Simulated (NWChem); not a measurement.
CH$_{7}$GaO$_{2}$; SMILES of its parts CO.[OH][GaH2]

```xyz
11

Ga    -0.4464     0.6623    -0.0794
H     -1.1015     1.4481     1.1198
H     -1.0767     0.2281    -1.4571
O      1.4322     0.7812    -0.1923
H      1.8202     1.4408     0.4103
C      0.0541    -2.4399    -0.0353
O      0.2233    -1.2233     0.6971
H      0.1487    -2.2853    -1.1321
H     -0.9598    -2.8275     0.1802
H      0.7973    -3.1942     0.2969
H      1.1102    -0.7824     0.4771
```
Atoms are numbered in this order, from 1.

Level: PBE-D3(BJ)/def2-SVP (NWChem), optimised geometry, unscaled harmonic frequencies. 

| frequency (cm⁻¹) | IR intensity (km/mol) |
|---|---|
| 116 | 6.6 |
| 135 | 11.3 |
| 155 | 2.0 |
| 240 | 0.6 |
| 299 | 49.1 |
| 366 | 40.6 |
| 444 | 32.5 |
| 484 | 54.2 |
| 585 | 75.3 |
| 652 | 98.3 |
| 715 | 105.6 |
| 778 | 108.3 |
| 977 | 192.0 |
| 1048 | 107.5 |
| 1115 | 87.6 |
| 1139 | 1.1 |
| 1349 | 105.6 |
| 1412 | 2.2 |
| 1424 | 6.9 |
| 1430 | 7.4 |
| 1917 | 79.5 |
| 1928 | 235.2 |
| 2953 | 83.0 |
| 3043 | 18.8 |
| 3049 | 434.3 |
| 3085 | 8.2 |
| 3746 | 38.2 |

- zero-point energy = 49.4 kcal/mol
- thermal correction to the enthalpy at 298.15 K (with zero-point energy) = 54.6 kcal/mol
- heat capacity Cv = 24.5 cal/(mol K)
- entropy at 298.15 K and 1 atm (symmetry number 1) = 82.7 cal/(mol K)
- dipole moment = 1.80 D

Rigid rotor and harmonic oscillator.
